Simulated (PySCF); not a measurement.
## Removing an electron from `[SiH3]S[SiH2]C([SiH3])[SiH3]`

CH12SSi4.
Z-matrix (Å and degrees, PBE0-D3(BJ)/def2-SVP geometry), rows numbered from 1:
```
Si
S   1  2.1498
Si  2  2.1627  1   97.85
C   3  1.8709  2  109.02  1  -145.72
Si  4  1.8890  3  110.77  2   168.98
Si  4  1.8933  3  111.82  2    44.74
H   1  1.4941  2  110.80  3   -53.81
H   1  1.4900  2  106.28  3  -173.05
H   1  1.4924  2  111.09  3    67.22
H   3  1.4972  2  108.04  1   -26.36
H   3  1.4927  2  110.05  1    92.14
H   4  1.1056  3  107.86  2   -73.71
H   5  1.4970  4  110.84  3    41.55
H   5  1.4951  4  109.49  3   -77.81
H   5  1.4935  4  110.31  3   162.22
H   6  1.4978  4  109.27  3   161.59
H   6  1.4908  4  111.24  3   -78.40
H   6  1.4941  4  109.45  3    43.27
```

Level: PBE0/def2-SVPD (PySCF). Frontier orbitals with their largest atomic shares (Löwdin; up to four atoms above 4 %):

```tsv
orbital	ε (eV)	main atoms
HOMO−3	-9.07	S2 28 %, C4 15 %, Si5 9 %, Si6 8 %
HOMO−2	-8.84	C4 27 %, Si3 14 %, Si6 12 %, H16 9 %
HOMO−1	-8.70	S2 30 %, C4 16 %, Si5 9 %, Si3 9 %
HOMO	-7.45	?
LUMO	-0.34	S2 22 %, Si1 19 %, Si3 14 %, Si5 6 %
LUMO+1	-0.25	S2 17 %, Si3 14 %, Si5 12 %, Si6 8 %
LUMO+2	0.21	Si1 22 %, S2 18 %, Si3 13 %, H9 7 %
```

What vertical ionisation energy does ΔSCF give, and how far is −ε(HOMO) from it?

ΔSCF: 9.24 eV (891 kJ/mol; threshold wavelength 134 nm); ⟨S²⟩ of the doublet left behind is 0.755, against 0.75 for a pure doublet. −ε(HOMO) is 7.45 eV, 1.79 eV below it. For the exact functional −ε(HOMO) would equal the first vertical ionisation energy; PBE0 (global hybrid, 25 % exact exchange) falls short of its own ΔSCF value by 19 %. Holes in the HOMO−1 and HOMO−2 were tried too where these lie within 1.2 eV of the HOMO; the lowest converged state counts.

On which atoms does the HOMO lie?

S2 (sulfur bonded to 2 Si) 67 %, Si1 (SiH3 silicon) 10 %, Si3 (SiH2 silicon) 8 %, so more than half of it is on one atom. The HOMO−1 lies 1.25 eV lower.

What kinetic energy would electrons from this vertical process carry with 118.2 nm light (10.49 eV)?

10.49 − 9.24 = 1.25 eV.

What total energies stand behind the ΔSCF value?

E(N) = -1600.34422 Eh and E(N − 1) = -1600.00471 Eh at the same geometry, 0.33951 Eh apart.

The structure is a single PBE0-D3(BJ)/def2-SVP conformer in the gas phase; no vibrational or solvent corrections.

Timing: the TDDFT PBE0/def2-SVPD run behind this (18 atoms in its input) took 1.7 min of wall time on one thread of Arm Neoverse V1, with a peak memory of 1.1 GiB. The host was shared with other jobs.
